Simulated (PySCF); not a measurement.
# Removing the step error of a finite difference

System: C$_{2}$H$_{7}$AlO$_{2}$, singlet, at a GFN2-xTB geometry (such geometries of metal compounds can be far from the true shape). Level: HF/6-31G, polarisability (PySCF). Sums are taken with unrounded values, so a last digit can differ.

Second differences of the energy in a field along z gave a polarisability along z of 41.703 bohr³ at step 0.005 and 41.795 bohr³ at step 0.02 (atomic units).

### Question
Extrapolate to zero step.

### Answer
The leading error of a symmetric difference goes as h², so A(h) = A0 + c h². Then c = (41.795 - (41.703))/(0.02² - 0.005²) = 246 (atomic units) and A0 = 41.703 - c × 0.005² = 41.697 bohr³. The analytic value from the same program and level is 41.697 bohr³: the smaller step missed it by 0.006, the extrapolation by 0.000.
